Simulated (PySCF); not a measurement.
# ¹⁹F chemical shifts

PySCF 2.14.0 with density-fitted response routines calculation with shieldings: GIAO PBE0/pcSseg-1 and structure optimised with GFN2-xTB; no solvent model, relativity neglected, equivalent nuclei averaged, one conformer.

Shieldings were converted by a linear fit to measured shifts: ¹⁹F (scatter 6.0 ppm rms, 7.0 ppm with the 5 outliers that the fit left out vs CFCl3, solution or neat liquid, with a term for F on sp3 carbon). A few per cent of atoms miss by over 2 rms, more outside the fitted compound classes.

Problem. Order these by ¹⁹F shift, lowest first.
A. C#C[C@](C)([SiH3])C(=S)CF
B. FC(F)(F)OC(F)(F)F
C. CCc1cc([SiH3])sc1F
D. C#C[C@@H]1C[C@]1(CF)S[SiH3]
E. O[SiH2]OC1=C(C[SiH3])[C@@H]1F

Solution. D (-204.5 ppm, fluorine on an sp3 carbon), A (-185.3 ppm, fluorine on an sp3 carbon), E (-140.7 ppm, fluorine on an sp3 carbon), C (-129.0 ppm, aryl fluorine), B (-58.6 ppm, fluorine of an OCF3 group).

Run times: 5 timed runs behind this (PBE0/pcSseg-1 NMR shielding; inputs of 9 to 18 atoms) needed 10 to 84 s of wall time each (median 49 s), on one thread of Arm Neoverse N1 or Arm Neoverse V1 (where recorded). Some hosts were shared, so the times are rough.
